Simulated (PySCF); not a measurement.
H₅AlAs₂ (SMILES [AsH2][AlH][AsH2]), singlet, at a GFN2-xTB geometry (such geometries of metal compounds can be far from the true shape); PBE0/6-31G, IEF-PCM(water) (PySCF).

The PySCF input:
```python
from pyscf import gto, scf, dft, solvent

mol = gto.M(
    atom='''
Al    0.731234    0.002213   -0.474460
As    0.310237   -2.049183    0.737094
H    -1.056503   -1.832555    0.086866
H    -0.116813   -1.037637    1.800024
As   -0.639743    1.990481   -0.569262
H     0.694434    2.628219   -0.898697
H    -0.245250    2.032098    0.906647
H     2.091800    0.118278   -1.265337
''',
    basis='6-31g',
    charge=0,
    spin=0,
    verbose=4,
)

mf = dft.RKS(mol)
mf.xc = 'pbe0'
mf = mf.PCM()
mf.with_solvent.method = 'IEF-PCM'
mf.with_solvent.eps = 78.3553
mf.with_solvent.vdw_scale = 1.0
mf.kernel()
```

Question: Predict the main parts of the log of this PySCF run.

Answer: 
```
PySCF version 2.14.0

[INPUT] verbose = 4
[INPUT] num. atoms = 8
[INPUT] num. electrons = 84
[INPUT] charge = 0
[INPUT] spin (= nelec alpha-beta = 2S) = 0
[INPUT] symmetry False subgroup None
[INPUT] Mole.unit = angstrom
[INPUT] Symbol           X                Y                Z      unit          X                Y                Z       unit  Magmom
[INPUT]  1 Al     0.731234000000   0.002213000000  -0.474460000000 AA    1.381831992970   0.004181963914  -0.896599457061 Bohr   0.0
[INPUT]  2 As     0.310237000000  -2.049183000000   0.737094000000 AA    0.586262963707  -3.872394649115   1.392905788060 Bohr   0.0
[INPUT]  3 H     -1.056503000000  -1.832555000000   0.086866000000 AA   -1.996501319781  -3.463027058202   0.164152949536 Bohr   0.0
[INPUT]  4 H     -0.116813000000  -1.037637000000   1.800024000000 AA   -0.220744577789  -1.960849746715   3.401552377644 Bohr   0.0
[INPUT]  5 As    -0.639743000000   1.990481000000  -0.569262000000 AA   -1.208939060108   3.761463946150  -1.075749273122 Bohr   0.0
[INPUT]  6 H      0.694434000000   2.628219000000  -0.898697000000 AA    1.312290071586   4.966614105378  -1.698291198968 Bohr   0.0
[INPUT]  7 H     -0.245250000000   2.032098000000   0.906647000000 AA   -0.463455332050   3.840108678276   1.713314521659 Bohr   0.0
[INPUT]  8 H      2.091800000000   0.118278000000  -1.265337000000 AA    3.952929107365   0.223513026561  -2.391140385279 Bohr   0.0

nuclear repulsion = 409.361470775896
number of shells = 39
number of NR pGTOs = 246
number of NR cGTOs = 77
basis = 6-31g
ecp = {}

******** <class 'pyscf.solvent._attach_solvent.PCMRKS'> ********
method = PCMRKS
initial guess = minao
damping factor = 0
level_shift factor = 0
DIIS = <class 'pyscf.scf.diis.CDIIS'>
diis_start_cycle = 1
diis_space = 8
diis_damp = 0
SCF conv_tol = 1e-09
SCF conv_tol_grad = None
SCF max_cycles = 50
direct_scf = True
direct_scf_tol = 1e-13
XC library pyscf.dft.libxc version 7.1.2
    S. Lehtola, C. Steigemann, M. J. T. Oliveira, and M. A. L. Marques,  SoftwareX 7, 1–5 (2018)
XC functionals = pbe0
    C. Adamo and V. Barone,  J. Chem. Phys. 110, 6158 (1999)
    M. Ernzerhof and G. E. Scuseria,  J. Chem. Phys. 110, 5029 (1999)
radial grids:
    Treutler-Ahlrichs [JCP 102, 346 (1995); DOI:10.1063/1.469408] (M4) radial grids

becke partition: Becke, JCP 88, 2547 (1988); DOI:10.1063/1.454033
pruning grids: <function nwchem_prune>
grids dens level: 3
symmetrized grids: False
atomic radii adjust function: <function treutler_atomic_radii_adjust>
small_rho_cutoff = 0
******** <class 'pyscf.solvent.pcm.PCM'> (In testing) ********

WARN: PCM is an experimental feature. It is still in testing.
Features and APIs may be changed in the future.

lebedev_order = 29 (302 grids per sphere)
eps = 78.3553
frozen = False
Set gradient conv threshold to 3.16228e-05
Initial guess from minao.
tot grids = 109072
PCM E_diel = -0.00893854132262434
Solvent Energy = -0.00893854132262434
init E= -4714.26139409314
  HOMO = -0.234210200897806  LUMO = -0.0340747405413122  gap/eV = 5.44596
PCM E_diel = -0.0412595250809627
Solvent Energy = -0.0412595250809627
cycle= 1 E= -4715.74558876078  delta_E= -1.48  |g|= 0.281  |ddm|= 2.69
  HOMO = -0.221979033120277  LUMO = -0.0198051124031222  gap/eV = 5.50143
PCM E_diel = -0.0236221214059175
Solvent Energy = -0.0236221214059175
cycle= 2 E= -4715.75556372915  delta_E= -0.00997  |g|= 0.265  |ddm|= 0.849
  HOMO = -0.235453594433186  LUMO = -0.0165310094491087  gap/eV = 5.95719
PCM E_diel = -0.0285858338575104
Solvent Energy = -0.0285858338575104
cycle= 3 E= -4715.76546384085  delta_E= -0.0099  |g|= 0.0144  |ddm|= 0.308
  HOMO = -0.236852338204676  LUMO = -0.0150095417283693  gap/eV = 6.03665
PCM E_diel = -0.0299695351372847
Solvent Energy = -0.0299695351372847
cycle= 4 E= -4715.76555352846  delta_E= -8.97e-05  |g|= 0.00325  |ddm|= 0.0468
  HOMO = -0.236530652806325  LUMO = -0.014876055508807  gap/eV = 6.03153
PCM E_diel = -0.029889029376368
Solvent Energy = -0.029889029376368
cycle= 5 E= -4715.76556017264  delta_E= -6.64e-06  |g|= 0.000618  |ddm|= 0.0128
  HOMO = -0.236640329817698  LUMO = -0.0148327435379088  gap/eV = 6.03569
PCM E_diel = -0.0299199570732908
Solvent Energy = -0.0299199570732908
cycle= 6 E= -4715.76556036618  delta_E= -1.94e-07  |g|= 6.46e-05  |ddm|= 0.00233
  HOMO = -0.23663010495595  LUMO = -0.0148219271662731  gap/eV = 6.03571
PCM E_diel = -0.0299249323583782
Solvent Energy = -0.0299249323583782
cycle= 7 E= -4715.76556036827  delta_E= -2.1e-09  |g|= 3.62e-05  |ddm|= 0.000259
  HOMO = -0.236630447086306  LUMO = -0.0148217309791021  gap/eV = 6.03572
PCM E_diel = -0.0299254411143362
Solvent Energy = -0.0299254411143362
cycle= 8 E= -4715.76556036847  delta_E= -1.96e-10  |g|= 5.87e-06  |ddm|= 6.23e-05
  HOMO = -0.236631474844008  LUMO = -0.0148222774755391  gap/eV = 6.03574
PCM E_diel = -0.0299254575413709
Solvent Energy = -0.0299254575413709
Extra cycle  E= -4715.76556036846  delta_E= 3.64e-12  |g|= 4.64e-06  |ddm|= 1.76e-05
converged SCF energy = -4715.76556036846
```
